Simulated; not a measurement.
Species: antimony atom, Sb, charge 0, multiplicity 4.

Parts of the frozen-core correlation energy in def2-SVP (unnamed code hartree). Frozen orbitals: 9; correlated occupied orbitals by spin: 4 and 1; virtual: 13 and 16.

```tsv
term	value
reference (HF)	-239.27335
MP2 opposite-spin	-0.03342
MP2 same-spin	-0.01247
CCSD correlation	-0.05873
(T)	-0.00060
CCSDT minus CCSD(T)	-0.00016
CCSDT(Q) minus CCSD(T)	-0.00021
T1 diagnostic	0.003
largest doubles amplitude	0.059
<S^2> of the reference	3.752
```
